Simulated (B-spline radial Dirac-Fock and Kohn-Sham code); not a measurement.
# Two-hole binding energies of Pa²⁴⁺

System: protactinium as Pa²⁴⁺ in the configuration [Kr] 4d10 4f14 5s2 5p5.

The run's input, task.json:

```json
{"items": [{
  "Z": 91,
  "q": 24,
  "cfg": [[1, 0, 2], [2, 0, 2], [2, 1, 6], [3, 0, 2], [3, 1, 6], [3, 2, 10], [4, 0, 2], [4, 1, 6], [4, 2, 10], [4, 3, 14], [5, 0, 2], [5, 1, 5]],
  "A": 231,
  "rrms": 5.6995,
  "do": ["binding", "quiet", "double"]
}]}
```

Run with: `python xray_run.py task.json out`

Calculated with a radial B-spline solver, using relaxed Dirac-Fock hole states (ΔSCF) with Breit and QED corrections and a finite nucleus. U is the two-hole binding energy less the two single-hole energies, the effective repulsion of the holes after relaxation. Each two-hole energy is an average over J within one jj subconfiguration.

```
          holes  E(a) (eV)  E(b) (eV)  E(ab) (eV)  U (eV)
   1s⁻¹ 3p3/2⁻¹   113210.8     4778.1    118157.5   168.6
   1s⁻¹ 3d5/2⁻¹   113210.8     4042.6    117408.6   155.3
           2s⁻²    21726.6    21726.6     43791.5   338.2
   2s⁻¹ 2p1/2⁻¹    21726.6    20927.0     42981.8   328.2
        2p1/2⁻²    20927.0    20927.0     42295.1   441.2
2p1/2⁻¹ 2p3/2⁻¹    20927.0    17343.0     38625.2   355.3
   2s⁻¹ 3d5/2⁻¹    21726.6     4042.6           ?       ?
   2p3/2⁻¹ 3s⁻¹    17343.0     5970.7     23461.7   148.0
2p3/2⁻¹ 3p1/2⁻¹    17343.0     5610.6     23114.4   160.8
2p3/2⁻¹ 3d5/2⁻¹    17343.0     4042.6     21535.8   150.2
3p1/2⁻¹ 3p3/2⁻¹     5610.6     4778.1     10498.3   109.6
        3d5/2⁻²     4042.6     4042.6      8205.5   120.4
        4d3/2⁻²     1327.6     1327.6      2711.5    56.2
        4f5/2⁻²      944.7      944.7      1946.7    57.3
```

Q: Give the missing two-hole energy and U.

A: E(ab) = 25921.3 eV and U = 152.1 eV.
